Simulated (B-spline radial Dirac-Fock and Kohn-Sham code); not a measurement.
# Th⁸³⁺: scattering cross sections and density moments

System: the Th⁸³⁺ ion, configuration [He] 2s2 2p3.

Calculated with a radial B-spline solver, using configuration-average Dirac-Fock orbitals.

* Sum of ⟨r⟩: 0.2988 bohr
* Sum of ⟨r²⟩: 0.01845 bohr²
* Sum of ⟨1/r⟩: 373.26 per bohr
* Langevin diamagnetic susceptibility: -0.0146 × 10⁻⁶ cm³/mol
* Lamb shielding (α²/3)Σ⟨1/r⟩: 6626 ppm

Coherent scattering is the Thomson cross section weighted by f₀², without anomalous dispersion; incoherent scattering is Klein-Nishina weighted by S. The Lamb formula is the non-relativistic shielding expression. Electron correlation is left out. A dash stands where the photon energy is too low for the impulse approximation behind that column.

```
hν (keV)  coherent (b)  incoherent (b)  incoherent per electron (b)
       1         32.59               –                            –
  8.0478         32.33               –                            –
 17.4793         31.38               –                            –
      30         29.23               –                            –
      50         24.59               –                            –
     100         14.02               –                            –
     500         1.428           1.697                        0.242
    1000        0.4164           1.369                        0.196
```
